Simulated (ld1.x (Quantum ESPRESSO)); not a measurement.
How hard is this einsteinium TM semilocal potential?

ld1.x (Quantum ESPRESSO) 7.5 input, shortened:

```
&input
   title='Es', zed=99., rel=1, dft='PBE', iswitch=3,
   config='[Rn] 5f11 6d0.5 7s1.5 7p0'
 /
 &inputp
   pseudotype=1, tm=.true., lloc=1,
   nlcc=.true., rcore=1.00
 /
4
6S  1  0   2.00   0.00  1.45  1.45  0.0
6D  3  2   0.50   0.00  3.70  3.70  0.0
5F  4  3  11.00   0.00  1.45  1.45  0.0
6P  2  1   6.00   0.00  2.25  2.25  0.0
 &test
   configts(1)='5f11 6s2 6p6 6d0.5 7s1.5 7p0'
 /
```

Occupied shells without a wave of their own: 7s. They enter only through the test configuration that unscreens the potential, and ld1.x also counts them in the model core charge.

The pseudo-atom Hamiltonian at the reference potential is diagonalised in spherical Bessel functions j_l(qr) that vanish at 20 bohr, with q² up to the cutoff. All-electron valence levels (Ry): 6s -4.2729, 7s -0.2989, 6d -0.0508, 5f -0.3320, 6p -1.8021, 7p -0.0701.

Problem. How do the lowest levels (Ry) of each channel move with the cutoff, and are there ghosts?

Solution.

| cutoff (Ry) | s #1 | s #2 | d #1 | d #2 | f #1 | f #2 | p #1 | p #2 | Σ f·Δε (mRy) |
| --- | --- | --- | --- | --- | --- | --- | --- | --- | --- |
| 8 | -3.4158 | -0.2279 | -0.0448 | 0.0486 | 0.0583 | 0.1944 | -1.7538 | -0.0656 | 6417.4 |
| 21 | -4.1639 | -0.2916 | -0.0507 | 0.0473 | 0.0583 | 0.1942 | -1.7989 | -0.0703 | 4552.1 |
| 45 | -4.2366 | -0.3019 | -0.0507 | 0.0473 | 0.0583 | 0.1933 | -1.8021 | -0.0705 | 4372.1 |
| 90 | -4.2709 | -0.3052 | -0.0507 | 0.0473 | -0.2428 | 0.0584 | -1.8021 | -0.0705 | 986.0 |
| 160 | -4.2729 | -0.3053 | -0.0507 | 0.0473 | -0.3320 | 0.0584 | -1.8021 | -0.0705 | 1.5 |
| 300 | -4.2730 | -0.3053 | -0.0507 | 0.0473 | -0.3321 | 0.0584 | -1.8021 | -0.0705 | 0.0 |
| 400 | -4.2730 | -0.3053 | -0.0507 | 0.0473 | -0.3321 | 0.0584 | -1.8021 | -0.0705 | 0.0 |

Result: no extra level below or beside the all-electron valence levels (s, d, f, p tested); the semilocal form is local in each channel, so this says nothing of the separable form that plane-wave codes build from it; 10 mRy is reached at 140 Ry and 1 mRy at 230 Ry.

ld1.x takes every shell without a wave as core, so the model core holds the 7s electrons as well and exchange and correlation see them twice. This cancels in the reference configuration, but the file is broken for other ones, and its errors say nothing about a proper core correction. 1 of 7 tests not solved or not reliable.

Timing: the run behind this took 5.4 s on one thread (processor not recorded).
